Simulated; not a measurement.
Reaction (hydrogenolysis of the Si–O bond): `CO[Si](C)(O)Cl` + H₂ → `CO[SiH](C)Cl` + H₂O

Program: an electronic-structure code. Geometries: PBE0-D4/def2-TZVP. ΔE: electronic, gas phase. CCSD(T)/CBS adds triple-zeta CCSD(T) − MP2 to the extrapolated MP2 energy (def2 sets, frozen cores). This one scheme is used for every species. Functionals use def2-TZVPP. B3LYP here is the variant with VWN-RPA as its local correlation; programs differ in this. One conformer a species, not always the lowest.

Is it downhill or uphill in electronic energy at CCSD(T)/CBS, and by how much? (Best estimate.)

The program gave: Uphill: ΔE = +23.0 kcal/mol.

What do these levels give: B3LYP-D4, ωB97M-V, r2SCAN, MP2/def2-TZVPP, HF/CBS(def2), MP2/CBS(def2)? (An estimate is asked.)

Computed: B3LYP-D4 23.8, ωB97M-V 24.0, r2SCAN 24.8, MP2/def2-TZVPP 24.4, HF/CBS(def2) 21.8, MP2/CBS(def2) 24.2 kcal/mol.

Largest T1 diagnostic among the species: 0.010.

In def2-TZVPP, CCSD(T) changes the Hartree–Fock value by +1.4 kcal/mol (the triples alone add +0.6 kcal/mol) and MP2 changes it by +2.6 kcal/mol. The D4 term adds +1.8 kcal/mol with B3LYP and +0.9 kcal/mol with PBE0; it sums over pairs of atoms, weighted by their polarisabilities, and B3LYP, whose exchange is more repulsive, gets the larger term.

Wall-clock times of runs on species here (2 to 13 atoms): B97M-V/def2-TZVPP single point (3 runs), 0.15 to 3.4 s each on 2 to 4 threads; PBE0-D4/def2-TZVP relaxation (4 runs), 0.15 to 44 s each on 2 to 4 threads, plus one NVIDIA H100 GPU for one of the runs. The processor was AMD EPYC 7R13 (where recorded). Some hosts and some GPUs were shared with other jobs. The program was a development build.
